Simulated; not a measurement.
Someone meant to run the program with MP2/STO-3G on Cl3Si (SMILES Cl[Si](Cl)Cl), doublet, geometry from GFN2-xTB.

The program was given this input:
Input:
```yaml
crystal:
  periodic: [false, false, false]
  atoms:
    - {symbol: Si, position_ang: [0.30534902, 0.30108305, 0.30322167]}
    - {symbol: Cl, position_ang: [-0.85134863, -0.87589088, 1.47732074]}
    - {symbol: Cl, position_ang: [0.65514440, -0.04590450, -0.05230350]}
    - {symbol: Cl, position_ang: [-0.87144888, 1.48348225, -0.84517049]}
basis:
  gaussian:
    orbitals: STO-3G
magnetization: {spin_polarized: true, initial_magnetization: 1}
correlation: {method: mp2}
```

It wrote (shortened):

```
Functional definition: HF
396 factors; integrals over basis functions are off by at most 2.5e-5 eV
mean field evaluation 1: about -44479.4072 eV, gradient 2.2e1 eV
mean field evaluation 2: about -44479.8105 eV, gradient 2.2e1 eV
mean field evaluation 4: about -44484.2094 eV, gradient 1.4e0 eV
mean field evaluation 8: about -44484.2651 eV, gradient 2.1e-2 eV
mean field -44484.26509287 eV, -1634.7665896450 hartree, gradient 1.2e-6 eV, S^2 0.751766; 0 other end points of the search recorded, 0 dependent functions left out
20 core orbitals not correlated
reference -44484.26509287 eV, -1634.7665896450 hartree; 13, 12 occupied and 3, 4 virtual orbitals, 396 factors
second order -0.80960467 eV of doubles, -0.00000000 eV of singles
Total energy: -44485.07469753 eV, -1634.7963420678 hartree
```

Q: Diagnose this run.

A: Two atoms were placed far too close. The run ends without an error, but with the wrong result: -1634.79634 Eh against -1649.49680 Eh for the correct input (14.70 Eh). Mend: move them back to a bonding distance.
```diff
-    - {symbol: Cl, position_ang: [0.65514440, -0.04590450, -0.05230350]}
+    - {symbol: Cl, position_ang: [1.47133362, -0.85554212, -0.88186222]}
```
